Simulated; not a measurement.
Consider the formal exchange of groups at a B–N bond: `BNCO` + `CO[Si](O)(O)O` → `BO[Si](O)(O)O` + `CNCO`.

Isolated molecules relaxed with PBE0-D4/def2-TZVP; ΔE leaves out vibrations. CCSD(T)/CBS adds triple-zeta CCSD(T) − MP2 to the extrapolated MP2 energy (def2 sets, frozen cores). DFT in def2-TZVPP. B3LYP here is the variant with VWN-RPA as its local correlation; programs differ in this. HSE06 is defined as in plane-wave codes. Each species was taken in one conformer, which may not be the lowest.

```tsv
level	ΔE (kJ/mol)
PBE0-D4	-6.0
B3LYP-D4	-6.0
r2SCAN0-D4	-9.2
HSE06	-6.1
SCS-MP2/def2-TZVPP	-10.7
CCSD/def2-TZVPP	-10.8
CCSD(T)/def2-TZVPP	-9.3
HF/CBS(def2)	-19.1
```

What does CCSD(T)/CBS give? (Best estimate.)

Computed: -9.4 kJ/mol. The listed levels differ from it by 3.4, 3.4, 0.2, 3.3, -1.3, -1.4, 0.1, -9.7 kJ/mol.

Largest T1 diagnostic among the species: 0.012.

In def2-TZVPP, CCSD(T) changes the Hartree–Fock value by +8.8 kJ/mol (the triples alone add +1.5 kJ/mol) and MP2 changes it by +7.5 kJ/mol. From BLYP to BHLYP (50 % exact exchange), in def2-TZVPP and without D4, ΔE moves by −7.3 kJ/mol.

CCSD(T)/CBS has its own doubt, a few kJ/mol and more with outer-core shells, so smaller differences from it don't rank the levels.

Wall-clock times of runs on species here (10 to 12 atoms): PBE0-D4/def2-TZVPP single point (4 runs), 2.9 to 3.4 s each; CCSD(T)/def2-TZVPP single point (4 runs), 78 s to 6 min each. They ran on 2 to 4 threads of Arm Neoverse V1 or Arm Neoverse V2. The hosts were shared with other jobs. The program was a development build.
